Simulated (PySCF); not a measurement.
This PySCF input asks for the NMR shieldings of SMILES OCP(C(C)C)C[SiH3], C$_{5}$H$_{15}$OPSi; the geometry comes from GFN2-xTB.

```python
import basis_set_exchange as bse
import numpy as np
from pyscf import gto, dft
from pyscf.prop import nmr

atoms = """
C    -2.152625   -1.296316    0.580039
C    -1.500166   -0.181307   -0.232266
C    -2.481849    0.971236   -0.426866
P     0.045870    0.420922    0.659513
C     0.778638    1.433436   -0.737893
O     2.108051    1.772845   -0.420385
C     1.138827   -1.047886    0.435400
Si    3.019067   -0.682654    0.443135
H    -2.433113   -0.929020    1.565775
H    -3.050731   -1.654611    0.078799
H    -1.474844   -2.137773    0.707890
H    -1.200984   -0.575571   -1.213336
H    -2.067943    1.739071   -1.077100
H    -3.404371    0.606600   -0.876791
H    -2.725857    1.424504    0.532469
H     0.181185    2.337516   -0.917475
H     0.821058    0.845970   -1.659971
H     2.105678    2.315586    0.376063
H     0.865275   -1.558871   -0.491044
H     0.920835   -1.727188    1.262194
H     3.362499    0.271207    1.495563
H     3.618011   -1.979168    0.807361
H     3.522737   -0.341544   -0.880995
"""
names = dict.fromkeys(["C", "P", "O", "Si", "H"], "pcSseg-1")
basis = {el: gto.basis.parse(bse.get_basis(n, elements=[el], fmt="nwchem")) for el, n in names.items()}
mol = gto.M(atom=atoms, basis=basis, charge=0, verbose=0)
mf = dft.RKS(mol, xc="PBE0")
mf.grids.level = 2
mf.grids.alignment = dft.numint.BLKSIZE   # the property module wants whole blocks of grid points
mf.conv_tol = 1e-9
mf.kernel()

calc = nmr.RKS(mf)   # GIAO
C = mf.mo_coeff
Co = C[:, mf.mo_occ > 0]
resp = mf.gen_response(singlet=True, hermi=2)
def vind(x):   # induced exchange potential for any number of trial vectors
    d = np.einsum("pi,xij,qj->xpq", C, 2 * x.reshape(-1, C.shape[1], Co.shape[1]), Co, optimize=True)
    return np.einsum("xpq,pi,qj->xij", resp(d - d.transpose(0, 2, 1)), C, Co, optimize=True).ravel()
mo1, _ = nmr.rhf.solve_mo1(calc, with_cphf=vind)
sigma = calc.kernel(mo1)
for i, s in enumerate(sigma):   # ppm
    w = np.linalg.eigvalsh((s + s.T) / 2)
    print("%2d %-2s iso %8.1f  s11 %8.1f  s22 %8.1f  s33 %8.1f" % (i, mol.atom_pure_symbol(i), w.mean(), *w))
```

**Question.** What does it print?

**Answer.** 
```
 0 C  iso    165.0  s11    151.8  s22    156.9  s33    186.3
 1 C  iso    147.7  s11    128.1  s22    150.4  s33    164.6
 2 C  iso    165.0  s11    151.9  s22    156.4  s33    186.8
 3 P  iso    356.0  s11    305.6  s22    352.6  s33    409.8
 4 C  iso    115.8  s11     79.1  s22    114.7  s33    153.5
 5 O  iso    292.1  s11    232.9  s22    275.0  s33    368.5
 6 C  iso    179.7  s11    166.1  s22    174.3  s33    198.5
 7 Si iso    428.9  s11    401.9  s22    419.3  s33    465.4
 8 H  iso     30.9  s11     27.3  s22     28.7  s33     36.6
 9 H  iso     30.5  s11     26.1  s22     27.5  s33     38.0
10 H  iso     30.3  s11     24.2  s22     30.9  s33     35.8
11 H  iso     30.5  s11     28.0  s22     29.6  s33     34.0
12 H  iso     30.6  s11     24.6  s22     30.5  s33     36.7
13 H  iso     30.6  s11     25.9  s22     27.7  s33     38.1
14 H  iso     30.8  s11     27.1  s22     28.9  s33     36.4
15 H  iso     27.1  s11     20.7  s22     29.1  s33     31.6
16 H  iso     27.9  s11     23.4  s22     29.4  s33     30.9
17 H  iso     31.9  s11     23.7  s22     29.4  s33     42.6
18 H  iso     31.2  s11     25.9  s22     31.0  s33     36.8
19 H  iso     30.7  s11     24.5  s22     29.7  s33     37.7
20 H  iso     27.9  s11     24.2  s22     26.9  s33     32.7
21 H  iso     27.7  s11     23.5  s22     25.5  s33     34.1
22 H  iso     27.6  s11     23.5  s22     26.7  s33     32.6
```

These numbers come from an equivalent density-fitted implementation of the same equations, which agrees with the script to about 0.01 ppm for H and up to a few tenths of a ppm for heavy atoms, so last digits may differ.

Size and cost of the density-fitted run: 225 basis functions, about 2.1 core-minutes.
